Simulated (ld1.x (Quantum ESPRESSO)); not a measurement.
**Pseudopotential generation for Ac (Z = 89): ultrasoft, LDA (PZ), scalar-relativistic.**

Ac, ultrasoft, made with ld1.x (Quantum ESPRESSO) 7.5 (LDA (PZ), scalar-relativistic). Core [Xe] 4f14 5d10, reference 6s2 6p6 6d1 7s2 7p0. Waves: 6s (bound): rcut 2.00, rcutus 2.40 bohr; 7s (bound): rcut 2.00, rcutus 2.40 bohr; 6p (bound): rcut 2.55, rcutus 3.20 bohr; 7p (bound, empty): rcut 2.55, rcutus 3.20 bohr; 6d (bound): rcut 3.40, rcutus 4.35 bohr; 6d channel at 4.25 Ry: rcut 3.40, rcutus 4.35 bohr; 5f channel at 0.4 Ry: rcut 4.30, rcutus 4.70 bohr; 5f channel at 1.5 Ry: rcut 4.30, rcutus 4.70 bohr. Local part: all-electron potential smoothed inside 2.00 bohr (lloc = -1). Core correction: a·sin(br)/r model core inside 1.60 bohr. Augmentation charge: PSQ, radius 1.50 bohr.

Q: Is the overlap operator S = 1 + Σ q|β⟩⟨β| positive definite (Bessel basis up to 400 Ry)?

A: No: its lowest eigenvalue is -0.151, in the p channel, so the generalised eigenproblem breaks down once the basis is large enough.

Test run stopped at test 1 of 9 (negative rho).

The ghost test of this file was not conclusive. Its overlap operator is not positive definite in a basis up to 400 Ry (lowest eigenvalue p -0.15), so the file is unfit for use: the generalised eigenproblem breaks down once the basis is large enough, and its test numbers describe a broken file.

The run behind this needed 1.8 s on one thread (processor not recorded).
